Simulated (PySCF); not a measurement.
**Property card for `C=C[SiH]1N[SiH2]N[SiH2]N1`**

C2H11N3Si3.
Z-matrix (Å and degrees, PBE0-D3(BJ)/def2-SVP geometry), rows numbered from 1:
```
C 
C   1  1.3385
Si  2  1.8661  1  122.78
N   3  1.7462  2  109.07  1  -119.86
Si  4  1.7335  3  124.89  2  -158.61
N   5  1.7403  4  104.98  3     6.82
Si  6  1.7407  5  129.11  4    38.14
N   7  1.7341  6  105.16  5   -38.64
H   1  1.0967  2  121.51  3    -0.50
H   1  1.0962  2  122.50  3   179.59
H   2  1.0992  1  118.21  3  -179.52
H   3  1.4968  2  107.17  1     0.88
H   4  1.0156  3  116.11  2    15.67
H   5  1.4991  4  108.88  3   130.16
H   5  1.4985  4  115.28  3  -109.66
H   6  1.0151  5  115.46  4  -137.78
H   7  1.4990  6  114.65  5    81.03
H   7  1.4987  6  106.29  5  -161.06
H   8  1.0157  3  116.43  2   -17.86
```

Structural features include: C=C double bond, Si–H bond and C–Si bond.

From PBE0-D3(BJ)/def2-SVP geometry optimisation, gas phase (PySCF):

| Property | Result |
| --- | --- |
| Point group | Cs |
| Rotational constants A, B, C | 2.020, 0.839, 0.630 GHz |

From wB97X-D/def2-SVPD ground state and vertical TDDFT (core frozen in the response) (PySCF):

| Item | Value |
| --- | --- |
| Dipole moment | 1.13 D |
| HOMO energy | -9.10 eV |
| LUMO energy | 1.22 eV |
| HOMO–LUMO gap | 10.32 eV |
| Lowest singlet excitation | 6.24 eV (199 nm, f = 0.000) |
| Strongest line among the 6 lowest singlet transitions | S3 at 6.69 eV (185 nm, f = 0.014) |
| Static isotropic polarisability | 119.2 au |
| Electronic spatial extent ⟨r²⟩ about the centre of nuclear charge | 1848 bohr² |

Monoisotopic mass from the formula: 161.0261 u.

No computed singlet falls in the visible range (750 to 380 nm, 1.65 to 3.26 eV); S1 lies 2.98 eV above its blue end. The rotational constants make it an asymmetric top with κ = (2B − A − C)/(A − C) = -0.70, nearer the prolate limit (−1). The principal polarisabilities are 101.5, 112.9 and 143.2 au; their mean is the isotropic value. The dipole equals about 3.8 × 10⁻³⁰ C·m (1 D = 3.33564 × 10⁻³⁰ C·m). In wavenumbers S1 is 50300 cm⁻¹ (1 eV = 8065.54 cm⁻¹). The polarisability is 17.66 Å³ as a volume (1 au = 0.148185 Å³), or 1.39 au for each of the 86 electrons. A dipole of 1.13 D is allowed in Cs, and pure rotational transitions are dipole-allowed. The largest Löwdin shares of the HOMO are 0.34 on N8, 0.29 on N4, 0.07 on Si7 and 0.06 on Si5.

One conformer stands for the species.

Wall time of the runs with 19 atoms in the input: TDDFT wB97X-D/def2-SVPD, 88 s; PBE0-D3(BJ)/def2-SVP geometry optimisation, 4.6 min. They ran on one thread of AMD EPYC 7R43. Each time covers all that its run computed. The hosts were shared with other jobs, which can slow a run.
